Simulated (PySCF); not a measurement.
Isomers of C5H13ClOSi2.

All values: PBE0/pcSseg-1 (PySCF) at GFN2-xTB geometries, gas phase, one conformer each.

Question: Rank by LUMO energy, highest first.
A. `[SiH3:1][O:2][Si@H:3]([Cl:4])[CH2:5][CH:6]1[CH2:7][CH2:8][CH2:9]1` with Si1–O2–Si3–Cl4 75°, O2–Si3–C5–C6 48°, Si3–C5–C6–C7 74°, C5–C6–C7–C8 133°, C6–C7–C8–C9 -13°, C7–C8–C9–C6 13°, C5–C6–C9–C8 -134°
B. `[CH3:1][CH2:2][CH2:3][C@@H:4]1[CH2:5][SiH2:6][O:7][Si@@H:8]1[Cl:9]` with C1–C2–C3–C4 64°, C2–C3–C4–C5 180°, C3–C4–C5–Si6 -159°, C4–C5–Si6–O7 25°, C5–Si6–O7–Si8 -7°, Si6–O7–Si8–Cl9 109°
C. `[CH2:1]=[C:2]([Cl:3])[SiH2:4][O:5][CH2:6][SiH:7]([CH3:8])[CH3:9]` with C1–C2–Si4–O5 0°, C2–Si4–O5–C6 180°, Si4–O5–C6–Si7 180°, O5–C6–Si7–C8 60°
D. `[CH3:1][CH2:2][O:3]/[C:4](=[CH:5]\[SiH3:6])[SiH2:7][CH2:8][Cl:9]` with C1–C2–O3–C4 178°, C2–O3–C4–C5 166°, O3–C4–Si7–C8 -179°, C4–Si7–C8–Cl9 -67°
E. `[CH3:1][CH2:2]/[C:3](=[CH:4]\[SiH2:5][O:6][CH3:7])[SiH2:8][Cl:9]` with C1–C2–C3–C4 95°, C3–C4–Si5–O6 -61°, C4–Si5–O6–C7 180°, C2–C3–Si8–Cl9 -92°

Answer: B (0.39 eV), A (0.15 eV), C (-0.45 eV), D (-0.58 eV), E (-1.18 eV).

Question: Rank by the lowest Hirshfeld charge on any atom, lowest value first.
A. `[SiH3:1][O:2][SiH2:3][C@@H:4]1[CH2:5][CH2:6][C@H:7]([Cl:8])[CH2:9]1` with Si1–O2–Si3–C4 39°, O2–Si3–C4–C5 179°, Si3–C4–C5–C6 -160°, C4–C5–C6–C7 42°, C5–C6–C7–Cl8 86°, C6–C7–C9–C4 10°
B. `[CH3:1][CH2:2]/[C:3](=[CH:4]\[SiH2:5][O:6][CH3:7])[SiH2:8][Cl:9]` with C1–C2–C3–C4 95°, C3–C4–Si5–O6 -61°, C4–Si5–O6–C7 180°, C2–C3–Si8–Cl9 -92°
C. `[CH3:1][CH:2]([CH3:3])[C@@H:4]1[CH2:5][SiH2:6][O:7][Si@H:8]1[Cl:9]` with C1–C2–C4–C5 178°, C2–C4–C5–Si6 -157°, C4–C5–Si6–O7 24°, C5–Si6–O7–Si8 -8°, Si6–O7–Si8–Cl9 -126°
D. `[CH3:1][CH2:2][O:3]/[C:4](=[CH:5]\[SiH3:6])[SiH2:7][CH2:8][Cl:9]` with C1–C2–O3–C4 178°, C2–O3–C4–C5 166°, O3–C4–Si7–C8 -179°, C4–Si7–C8–Cl9 -67°

Answer: C (-0.319 e), A (-0.304 e), B (-0.215 e), D (-0.177 e).

Question: Rank by HOMO–LUMO gap, highest first.
A. `[CH3:1][CH2:2][O:3]/[C:4](=[CH:5]\[SiH3:6])[SiH2:7][CH2:8][Cl:9]` with C1–C2–O3–C4 178°, C2–O3–C4–C5 166°, O3–C4–Si7–C8 -179°, C4–Si7–C8–Cl9 -67°
B. `[CH3:1][CH2:2][CH2:3][C@@H:4]1[CH2:5][SiH2:6][O:7][Si@@H:8]1[Cl:9]` with C1–C2–C3–C4 64°, C2–C3–C4–C5 180°, C3–C4–C5–Si6 -159°, C4–C5–Si6–O7 25°, C5–Si6–O7–Si8 -7°, Si6–O7–Si8–Cl9 109°
C. `[CH3:1][CH2:2]/[C:3](=[CH:4]\[SiH2:5][O:6][CH3:7])[SiH2:8][Cl:9]` with C1–C2–C3–C4 95°, C3–C4–Si5–O6 -61°, C4–Si5–O6–C7 180°, C2–C3–Si8–Cl9 -92°
D. `[CH3:1][CH2:2][O:3]/[C:4](=[CH:5]/[SiH3:6])[SiH2:7][CH2:8][Cl:9]` with C1–C2–O3–C4 180°, C2–O3–C4–C5 0°, O3–C4–Si7–C8 -73°, C4–Si7–C8–Cl9 -64°
E. `[SiH3:1][O:2][SiH2:3][C@@H:4]1[CH2:5][CH2:6][C@H:7]([Cl:8])[CH2:9]1` with Si1–O2–Si3–C4 39°, O2–Si3–C4–C5 179°, Si3–C4–C5–C6 -160°, C4–C5–C6–C7 42°, C5–C6–C7–Cl8 86°, C6–C7–C9–C4 10°
F. `[CH3:1][C@@H:2]1[CH2:3][CH2:4][Si@@:5]([Cl:6])([O:7][SiH3:8])[CH2:9]1` with C4–Si5–O7–Si8 -147°, C1–C2–C3–C4 -175°, C2–C3–C4–Si5 38°, C3–C4–Si5–Cl6 105°, C4–Si5–C9–C2 -13°

Answer: B (8.55 eV), E (8.18 eV), F (7.96 eV), C (6.61 eV), D (6.41 eV), A (6.21 eV).

All values together:

```
                            SMILES  μ (D)  HOMO (eV)  LUMO (eV)  lowest IAO charge (e)  highest IAO charge (e)  lowest Hirshfeld charge (e)  highest Hirshfeld charge (e)
          [SiH3]O[Si@H](Cl)CC1CCC1   1.86      -7.89       0.15             -0.886 (O)             +1.147 (Si)                   -0.303 (O)                   +0.420 (Si)
         CC/C(=C\[SiH2]OC)[SiH2]Cl   2.70      -7.79      -1.18             -0.641 (O)             +0.986 (Si)                   -0.215 (O)                   +0.393 (Si)
      CCC[C@@H]1C[SiH2]O[Si@@H]1Cl   2.59      -8.16       0.39             -0.886 (O)             +1.102 (Si)                   -0.319 (O)                   +0.409 (Si)
         CCO/C(=C\[SiH3])[SiH2]CCl   3.04      -6.79      -0.58             -0.522 (C)             +0.730 (Si)                   -0.177 (C)                   +0.323 (Si)
     CC(C)[C@@H]1C[SiH2]O[Si@H]1Cl   2.89      -7.99       0.38             -0.888 (O)             +1.109 (Si)                   -0.319 (O)                   +0.412 (Si)
[SiH3]O[SiH2][C@@H]1CC[C@@H](Cl)C1   1.97      -7.99       0.08             -0.890 (O)             +1.014 (Si)                   -0.300 (O)                   +0.407 (Si)
   C[C@@H]1CC[Si@@](Cl)(O[SiH3])C1   1.49      -7.71       0.25             -0.875 (O)             +1.247 (Si)                   -0.303 (O)                   +0.441 (Si)
    C[C@@H]1CC[Si@](Cl)(O[SiH3])C1   1.56      -7.73       0.21             -0.875 (O)             +1.238 (Si)                   -0.302 (O)                   +0.439 (Si)
 [SiH3]O[SiH2][C@@H]1CC[C@H](Cl)C1   2.51      -8.01       0.17             -0.889 (O)             +1.017 (Si)                   -0.304 (O)                   +0.405 (Si)
          C=C(Cl)[SiH2]OC[SiH](C)C   2.25      -7.48      -0.45             -0.718 (C)             +1.023 (Si)                   -0.214 (C)                   +0.383 (Si)
         CCO/C(=C/[SiH3])[SiH2]CCl   2.62      -6.97      -0.56             -0.524 (C)             +0.768 (Si)                   -0.185 (C)                   +0.331 (Si)
    CC(C)[C@@H]1C[SiH2]O[Si@@H]1Cl   2.61      -8.08       0.39             -0.885 (O)             +1.103 (Si)                   -0.318 (O)                   +0.410 (Si)
```

Conformers: `[SiH3:1][O:2][Si@H:3]([Cl:4])[CH2:5][CH:6]1[CH2:7][CH2:8][CH2:9]1` with Si1–O2–Si3–Cl4 75°, O2–Si3–C5–C6 48°, Si3–C5–C6–C7 74°, C5–C6–C7–C8 133°, C6–C7–C8–C9 -13°, C7–C8–C9–C6 13°, C5–C6–C9–C8 -134°; `[CH3:1][CH2:2]/[C:3](=[CH:4]\[SiH2:5][O:6][CH3:7])[SiH2:8][Cl:9]` with C1–C2–C3–C4 95°, C3–C4–Si5–O6 -61°, C4–Si5–O6–C7 180°, C2–C3–Si8–Cl9 -92°; `[CH3:1][CH2:2][CH2:3][C@@H:4]1[CH2:5][SiH2:6][O:7][Si@@H:8]1[Cl:9]` with C1–C2–C3–C4 64°, C2–C3–C4–C5 180°, C3–C4–C5–Si6 -159°, C4–C5–Si6–O7 25°, C5–Si6–O7–Si8 -7°, Si6–O7–Si8–Cl9 109°; `[CH3:1][CH2:2][O:3]/[C:4](=[CH:5]\[SiH3:6])[SiH2:7][CH2:8][Cl:9]` with C1–C2–O3–C4 178°, C2–O3–C4–C5 166°, O3–C4–Si7–C8 -179°, C4–Si7–C8–Cl9 -67°; `[CH3:1][CH:2]([CH3:3])[C@@H:4]1[CH2:5][SiH2:6][O:7][Si@H:8]1[Cl:9]` with C1–C2–C4–C5 178°, C2–C4–C5–Si6 -157°, C4–C5–Si6–O7 24°, C5–Si6–O7–Si8 -8°, Si6–O7–Si8–Cl9 -126°; `[SiH3:1][O:2][SiH2:3][C@@H:4]1[CH2:5][CH2:6][C@@H:7]([Cl:8])[CH2:9]1` with O2–Si3–C4–C5 56°, Si3–C4–C5–C6 -156°, C4–C5–C6–C7 12°, C5–C6–C7–Cl8 -105°, C6–C7–C9–C4 -34°; `[CH3:1][C@@H:2]1[CH2:3][CH2:4][Si@@:5]([Cl:6])([O:7][SiH3:8])[CH2:9]1` with C4–Si5–O7–Si8 -147°, C1–C2–C3–C4 -175°, C2–C3–C4–Si5 38°, C3–C4–Si5–Cl6 105°, C4–Si5–C9–C2 -13°; `[CH3:1][C@@H:2]1[CH2:3][CH2:4][Si@:5]([Cl:6])([O:7][SiH3:8])[CH2:9]1` with C4–Si5–O7–Si8 79°, C1–C2–C3–C4 -71°, C2–C3–C4–Si5 -35°, C3–C4–Si5–Cl6 -109°, C4–Si5–C9–C2 15°; `[SiH3:1][O:2][SiH2:3][C@@H:4]1[CH2:5][CH2:6][C@H:7]([Cl:8])[CH2:9]1` with Si1–O2–Si3–C4 39°, O2–Si3–C4–C5 179°, Si3–C4–C5–C6 -160°, C4–C5–C6–C7 42°, C5–C6–C7–Cl8 86°, C6–C7–C9–C4 10°; `[CH2:1]=[C:2]([Cl:3])[SiH2:4][O:5][CH2:6][SiH:7]([CH3:8])[CH3:9]` with C1–C2–Si4–O5 0°, C2–Si4–O5–C6 180°, Si4–O5–C6–Si7 180°, O5–C6–Si7–C8 60°; `[CH3:1][CH2:2][O:3]/[C:4](=[CH:5]/[SiH3:6])[SiH2:7][CH2:8][Cl:9]` with C1–C2–O3–C4 180°, C2–O3–C4–C5 0°, O3–C4–Si7–C8 -73°, C4–Si7–C8–Cl9 -64°; `[CH3:1][CH:2]([CH3:3])[C@@H:4]1[CH2:5][SiH2:6][O:7][Si@@H:8]1[Cl:9]` with C1–C2–C4–C5 180°, C2–C4–C5–Si6 -158°, C4–C5–Si6–O7 23°, C5–Si6–O7–Si8 -5°, Si6–O7–Si8–Cl9 109°.

Timing: 12 timed runs behind this (PBE0/pcSseg-1 NMR shielding; inputs of 22 atoms) needed 66 s to 2.3 min of wall time each (median 1.9 min), on one thread of various Arm Neoverse and Intel Xeon processors. The hosts were shared, so the times are rough.
